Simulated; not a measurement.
Values are calculated unless marked as measured or tabulated.
Species: the nickel ion Ni4+. Configuration: [Ar] 3d(3/2: 4, 5/2: 1) 4p(1/2: 1, 3/2: 0) (not the ground configuration).

Level of theory: Dirac Kohn-Sham, BLYP, spin-unpolarised, spherical densities, finite nucleus; Fermi nuclear charge, rms radius 3.7757 fm (a radial shooting solver on a logarithmic mesh with Libxc functionals).

Energy parts (hartree):
part                       energy
total                 -1515.22836
kinetic                1540.10887
electron-nucleus      -3575.67112
Hartree                 581.56293
exchange-correlation    -61.22904

Orbitals (lengths in bohr, moments of r in powers of bohr; <r^-3> diverges for s and p1/2; r(90%) holds 90 % of the orbital's charge):
orbital  occ.  eigenvalue (hartree)  <r^-3>  r(90%)   <1/r>      <r>
1s1/2       2             -304.6086       -  0.0966   28.09  0.05409
2s1/2       2             -38.95476       -   0.379   6.096   0.2447
2p1/2       2             -34.34779       -   0.349   6.049   0.2131
2p3/2       4             -33.70532   606.8   0.354   5.923   0.2163
3s1/2       2              -6.74432       -    1.07   1.975   0.7212
3p1/2       2              -5.32237       -    1.13   1.862   0.7404
3p3/2       4              -5.23416   83.93    1.14   1.834   0.7489
3d3/2       4              -2.88941   9.334    1.32   1.579   0.8024
3d5/2       1              -2.87754   9.156    1.32   1.573   0.8054
4p1/2       1              -1.51375       -    3.06  0.6319    2.104
4p3/2       0              -1.50124   11.98    3.08  0.6260    2.121

The highest occupied level is 4p1/2 at -41.191 eV. The density falls to 0.001 e/bohr^3 at r = 3.27 bohr. Summed over all electrons, <r^2> = 14.57 bohr^2, which gives a Langevin (diamagnetic) susceptibility term of -11.5 x 10^-6 cm^3/mol. The electron density at the nucleus is 1.962e+04 e/bohr^3.

The calculation behind this took 0.11 s of wall time on one thread (processor not recorded).
